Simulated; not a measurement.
Excited configurations of the uranium ion U2+: one electron is placed in a higher orbital outside [Rn] 5f3. The ground configuration is [Rn] 5f4. Method: scalar-relativistic Kohn-Sham, PBE, spin-polarised, spherical densities, finite nucleus; open shells are filled with parallel spins first (spin-orbit coupling, left out, can overturn this in heavy ions); Fermi nuclear charge, rms radius 5.8571 fm; computed with a radial shooting solver on a logarithmic mesh with Libxc functionals. Excitation = E - E(ground); binding = E(ion) - E, where the ion is the core of charge +3; n* = 3/sqrt(2 binding) in atomic units, and the quantum defect is n - n*.

| outer orbital | excitation (eV) | binding (eV) | quantum defect | eigenvalue (eV) |
|---|---|---|---|---|
| 6d | 1.575 | 18.597 | 3.434 | -14.716 |
| 6f | 12.295 | 7.877 | 2.057 | -6.349 |
| 7s | 1.104 | 19.069 | 4.466 | -16.136 |
| 7p | 6.166 | 14.007 | 4.043 | -11.802 |
| 7d | 11.024 | 9.148 | 3.341 | -7.731 |
| 7f | 14.901 | 5.272 | 2.181 | -4.401 |

The Delta-SCF ionisation energy is 20.172 eV (NIST Atomic Spectra Database: 19.8 eV, measured). Self-interaction in the functional shifts the binding energies and quantum defects, so they are the method's values and not measured ones. Open shells are spherical and high-spin; term and fine-structure splittings are not resolved. Spin-orbit splitting is averaged out at the scalar-relativistic level.

Cost: 8 timed runs behind this took 0.35 to 0.74 s of wall time each (median 0.36 s), on one thread (processor not recorded).
